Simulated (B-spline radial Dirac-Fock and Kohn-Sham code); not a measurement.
## What relativity does to the binding energies of Fm

System: the free fermium atom, [Rn] 5f12 7s2.

Both columns are ΔSCF binding energies of the configuration average from an atomic code on a B-spline grid: non-relativistic Hartree-Fock with a point nucleus, and Dirac-Fock with a finite nucleus and the Coulomb interaction alone, averaged over the two j levels with weights 2j+1.

```
shell  Hartree-Fock (eV)  Dirac-Fock (eV)  shift (eV)  shift (%)
   1s           120105.0         142914.7   +22809.68     +18.99
   2s            21329.7          27732.9    +6403.26     +30.02
   2p            20667.7          22895.7    +2227.98     +10.78
   3s             5577.8           7250.2    +1672.35     +29.98
   3p             5249.0           5896.6     +647.58     +12.34
   3d             4640.9           4611.6      -29.28      -0.63
   4s             1497.9           1970.6     +472.78     +31.56
   4p             1340.3           1518.0     +177.67     +13.26
   4d             1047.3           1036.9      -10.46      -1.00
   5s              340.2            463.1     +122.88     +36.12
   5p              274.3            314.9      +40.66     +14.82
   5d              156.8            149.7       -7.11      -4.53
   5f              18.62             7.71      -10.90     -58.56
   6s              47.74            68.54      +20.79     +43.55
   6p              27.49            31.12       +3.63     +13.22
   7s               4.41             5.34       +0.93     +21.09
```

Relativity binds 1s, 2s, 2p, 3s, 3p, 4s, 4p, 5s, 5p, 6s, 6p, 7s more strongly, among those listed most of all 6s in relative terms, and 3d, 4d, 5d, 5f more weakly, because the contracted s and p shells screen the nucleus better.

Values without a named source are computed, but for edge energies of neutral atoms, which are taken from tables.
